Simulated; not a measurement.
Neutral nickel, 28 electrons, occupied as [Ar] 3d8 4s1 4d1 (not the ground configuration).

Calculated with a radial shooting solver on a logarithmic mesh with Libxc functionals: non-relativistic Kohn-Sham, PBEsol, spin-polarised, spherical densities, point nucleus; open shells are filled with parallel spins first.

Energy parts (eV):
total: -40993.766
kinetic: 40960.228
electron-nucleus: -97737.503
Hartree: 17451.453
exchange-correlation: -1667.944

Orbitals (lengths in bohr, moments of r in powers of bohr; r(max) is where P^2 peaks):
1s up: occ. 1; eigenvalue (eV) -8120.033; <r> 0.05487; r(max) 0.03617; <r^2> 0.004035; <r^4> 0.00004149
1s down: occ. 1; eigenvalue (eV) -8119.985; <r> 0.05487; r(max) 0.03617; <r^2> 0.004035; <r^4> 0.00004149
2s up: occ. 1; eigenvalue (eV) -967.7828; <r> 0.2486; r(max) 0.2078; <r^2> 0.07284; <r^4> 0.009207
2s down: occ. 1; eigenvalue (eV) -966.6048; <r> 0.2484; r(max) 0.2077; <r^2> 0.07274; <r^4> 0.009177
2p up: occ. 3; eigenvalue (eV) -845.7614; <r> 0.2168; r(max) 0.1662; <r^2> 0.05765; <r^4> 0.006711
2p down: occ. 3; eigenvalue (eV) -844.8760; <r> 0.2166; r(max) 0.1661; <r^2> 0.05754; <r^4> 0.006683
3s up: occ. 1; eigenvalue (eV) -114.3910; <r> 0.7504; r(max) 0.6477; <r^2> 0.6506; <r^4> 0.6904
3s down: occ. 1; eigenvalue (eV) -112.1365; <r> 0.7514; r(max) 0.6483; <r^2> 0.6523; <r^4> 0.6940
3p up: occ. 3; eigenvalue (eV) -77.2024; <r> 0.7830; r(max) 0.6502; <r^2> 0.7241; <r^4> 0.9290
3p down: occ. 3; eigenvalue (eV) -74.9600; <r> 0.7844; r(max) 0.6510; <r^2> 0.7267; <r^4> 0.9355
3d up: occ. 5; eigenvalue (eV) -15.7985; <r> 0.9820; r(max) 0.6265; <r^2> 1.281; <r^4> 4.543
3d down: occ. 3; eigenvalue (eV) -13.5575; <r> 0.9906; r(max) 0.6295; <r^2> 1.308; <r^4> 4.833
4s up: occ. 1; eigenvalue (eV) -10.3825; <r> 2.555; r(max) 2.144; <r^2> 7.503; <r^4> 92.72
4s down: occ. 0; eigenvalue (eV) -8.5886; <r> 2.624; r(max) 2.167; <r^2> 7.958; <r^4> 106.4
4d up: occ. 1; eigenvalue (eV) -0.7710; <r> 9.432; r(max) 8.594; <r^2> 101.8; <r^4> 16690

The highest occupied level is 4d up at -0.771 eV. The configuration is held as typed, so some empty levels lie below it. Spin moment in Bohr magnetons: 4. The spin density at the nucleus is 6.537 e/bohr^3 (1s 0.023, 2s -0.960, 3s 0.496, 4s 6.978), a Fermi contact field of 343 T. Virial ratio -V/T = 2.00082. The electron density at the nucleus is 1.492e+04 e/bohr^3. Summed over all electrons, <r^2> = 125.8 bohr^2, which gives a Langevin (diamagnetic) susceptibility term of -99.7 x 10^-6 cm^3/mol.

Run time: the run behind this needed 0.25 s on one thread of Intel Xeon Platinum 8259CL. The host was shared with other jobs, which can slow a run.
